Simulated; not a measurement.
Results of a calculation; reference values are marked as such.
Task: Coulomb parameter of the 5d shell of the platinum ion Pt3+ in the model configuration [Xe] 4f14 5d5 6p2, as a second difference U = [E(n + 0.5) + E(n - 0.5) - 2 E(n)] / (0.5)^2 with all orbitals relaxed. "Bare": the charge of the atom changes with n. "Screened": the 6p shell takes up the change at fixed total charge, which measures U(5d,5d) + U(6p,6p) - 2 U(5d,6p). Code: a radial shooting solver on a logarithmic mesh with Libxc functionals. Model: scalar-relativistic Kohn-Sham, r2SCAN, spin-unpolarised, spherical densities, finite nucleus; meta-GGA in the generalised Kohn-Sham scheme; Fermi nuclear charge, rms radius 5.427 fm. Estimate both.

Result: U(bare) = 13.716 eV, U(screened by 6p) = 2.190 eV, against the Slater integral F0(5d,5d) = 17.421 eV with frozen orbitals.

Timing: 5 timed runs behind this took 0.11 to 0.14 s of wall time each (median 0.11 s), on one thread (processor not recorded).
